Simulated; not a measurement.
Reactions of C2H7FSSi, SMILES `C[SiH](S)CF`.

Computed with an electronic-structure code on PBE0-D4/def2-TZVP structures; ΔE is electronic, products minus reactants. CCSD(T)/CBS adds triple-zeta CCSD(T) − MP2 to the extrapolated MP2 energy (def2 sets, frozen cores). This one scheme is used for every species. Double bonds are as drawn, so ΔE can hold a change between cis and trans. Functionals use def2-TZVPP. Elements past krypton have def2 core potentials. For Br, In, Se, W outer-core shells are correlated without core-valence functions, which leaves a few kJ/mol of doubt a bond. Scalar relativity is left out up to krypton. One conformer a species, not always the lowest.

```json
{"reaction": "`C[SiH](S)CF` + H₂O → `C[SiH](S)CO` + H–F", "CCSD(T)/CBS(def2) (kJ/mol)": "-3"}
{"reaction": "`C[SiH](S)CF` + `OC/C=C/Br` → `C[SiH](S)CO` + `FC/C=C/Br`", "CCSD(T)/CBS(def2) (kJ/mol)": "?"}
{"reaction": "`C[SiH](S)CF` + `[OH][In]([OH])[F]` → `C[SiH](O)CF` + `[OH][In]([F])[SH]`", "CCSD(T)/CBS(def2) (kJ/mol)": "-103"}
{"reaction": "`C[SiH](S)CF` + `[O]=[W](=[S])([Cl])[Cl]` → `FC[SiH](S)Cl` + `[CH3][W](=[O])(=[S])[Cl]`", "CCSD(T)/CBS(def2) (kJ/mol)": "32"}
{"reaction": "`C[SiH](S)CF` + `[OH][Al]([F])[SH]` → `C[SiH](F)CF` + `[OH][Al]([SH])[SH]`", "CCSD(T)/CBS(def2) (kJ/mol)": "-4"}
{"reaction": "`C[SiH](S)CF` + H₂Se → `C[SiH](S)[SeH]` + fluoromethane", "CCSD(T)/CBS(def2) (kJ/mol)": "?"}
{"reaction": "`C[SiH](S)CF` → `FCS` + `C[SiH]`", "CCSD(T)/CBS(def2) (kJ/mol)": "?"}
{"reaction": "`C[SiH](S)CF` + CH₃OH → `CO[SiH](C)S` + fluoromethane", "CCSD(T)/CBS(def2) (kJ/mol)": "-122"}
{"reaction": "`C[SiH](S)CF` + `B[SiH2]N[SiH3]` → `C[SiH](S)N[SiH3]` + `B[SiH2]CF`", "CCSD(T)/CBS(def2) (kJ/mol)": "-10"}
{"reaction": "`C[SiH](S)CF` → `FCSC[SiH3]`", "CCSD(T)/CBS(def2) (kJ/mol)": "138"}
```

Question: Fill in the missing values. (Estimate.)

Answer: the program gave: `C[SiH](S)CF` + `OC/C=C/Br` → `C[SiH](S)CO` + `FC/C=C/Br`: -2.0 kJ/mol; `C[SiH](S)CF` + H₂Se → `C[SiH](S)[SeH]` + fluoromethane: -84.0 kJ/mol; `C[SiH](S)CF` → `FCS` + `C[SiH]`: +324.7 kJ/mol.

Largest T1 diagnostic: 0.023, for `[CH3][W](=[O])(=[S])[Cl]`.

Wall-clock times of runs on species here (2 to 14 atoms): PBE0-D4/def2-TZVPP single point (26 runs), 0.15 to 12 s each on 2 to 4 threads, plus one NVIDIA H100 GPU for 2 of the runs; PBE0-D4/def2-TZVP relaxation (26 runs), 0.76 to 82 s each on 2 to 4 threads, plus one NVIDIA H100 GPU for 2 of the runs; CCSD(T)/def2-TZVPP single point (26 runs), 0.25 s to 6.1 min each on 2 to 4 threads, plus one NVIDIA H100 GPU for 3 of the runs; PBE0-D4/def2-TZVP vibrational analysis (18 runs), 0.8 s to 3.5 min each on 2 to 4 threads. They ran on various AMD EPYC, Arm Neoverse and Intel Xeon processors (where recorded). Some hosts and some GPUs were shared, and the program was a development build.
